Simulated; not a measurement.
All-electron atom: Te in [Kr] 4d8 5s2 5p4 4f2 (not the ground configuration). All-electron calculation, scalar-relativistic Kohn-Sham, PBE, spin-polarised, spherical densities, point nucleus; open shells are filled with parallel spins first (spin-orbit coupling, left out, can overturn this in heavy ions). Program: a radial shooting solver on a logarithmic mesh with Libxc functionals.

X-ray form factor f0, the Fourier transform of the density (f0(0) = 52):

sin(theta)/lambda (1/angstrom),f0 (electrons)
0.05,49.585
0.1,47.139
0.15,44.155
0.2,41.020
0.25,38.098
0.3,35.498
0.4,31.112
0.5,27.459
0.6,24.382
0.8,19.882
1,16.961
1.25,14.171
1.5,11.691
2,7.913

Time and hardware: the calculation behind this took 0.43 s of wall time on one thread (processor not recorded).
